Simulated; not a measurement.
Species: Fm IV. Configuration: [Rn] 5f10 7s1 (not the ground configuration).

All-electron calculation, Dirac Kohn-Sham, PBEsol, spin-unpolarised, spherical densities, finite nucleus; open shells are shared between the two j in proportion to 2j + 1; Fermi nuclear charge, rms radius 5.89 fm (estimated from 0.836 A^(1/3) + 0.57 fm). Program: a radial shooting solver on a logarithmic mesh with Libxc functionals.

Energy parts (hartree):
| part | energy |
|---|---|
| total | -34870.8603 |
| kinetic | 44873.2908 |
| electron-nucleus | -91913.7864 |
| Hartree | 12720.8383 |
| exchange-correlation | -551.2030 |

Orbitals (lengths in bohr, moments of r in powers of bohr; <r^-3> diverges for s and p1/2; r(max) is where P^2 peaks):
orbital     occ.  eigenvalue (hartree)  <r^-3>    r(max)       <r^4>
1s1/2          2             -5223.236       -  0.006924   1.243e-07
2s1/2          2             -1009.018       -   0.04255  0.00001610
2p1/2          2             -977.5052       -   0.02952   8.910e-06
2p3/2          4             -762.7784   48040   0.03956  0.00001969
3s1/2          2             -262.3227       -    0.1207   0.0005717
3p1/2          2             -247.5410       -    0.1110   0.0004752
3p3/2          4             -196.9981   12370    0.1308   0.0008440
3d3/2          4             -173.6554    2220   0.09983   0.0005222
3d5/2          6             -163.9401    1619    0.1049   0.0006115
4s1/2          2             -70.94367       -    0.2677     0.01114
4p1/2          2             -64.03666       -    0.2626     0.01106
4p3/2          4             -50.31151    3417    0.2999     0.01840
4d3/2          4             -39.38186   586.5    0.2865     0.01838
4d5/2          6             -36.94451   414.8    0.2968     0.02100
4f5/2          6             -22.53844   107.6    0.2475     0.01953
4f7/2          8             -21.86127   99.52    0.2519     0.02080
5s1/2          2             -17.37051       -    0.5442      0.1807
5p1/2          2             -14.50598       -    0.5548      0.2079
5p3/2          4             -10.93496   884.1    0.6288      0.3497
5d3/2          4              -6.72899   130.6    0.6650      0.5324
5d5/2          6              -6.19770   90.61    0.6881      0.6186
5f5/2    4.28571              -1.56725   13.45    0.8075       2.921
5f7/2    5.71429              -1.48657   12.11    0.8236       3.288
6s1/2          2              -3.48727       -     1.132       4.028
6p1/2          2              -2.60115       -     1.217       6.072
6p3/2          4              -1.99049   143.3     1.416       11.52
7s1/2          1              -0.97512       -     2.611       112.3

The highest occupied level is 7s1/2 at -26.534 eV. Summed over all electrons, <r^2> = 53.90 bohr^2, which gives a Langevin (diamagnetic) susceptibility term of -42.7 x 10^-6 cm^3/mol. The density falls to 0.001 e/bohr^3 at r = 3.92 bohr.

Cost: the run behind this needed 0.21 s of wall time on one thread (processor not recorded).
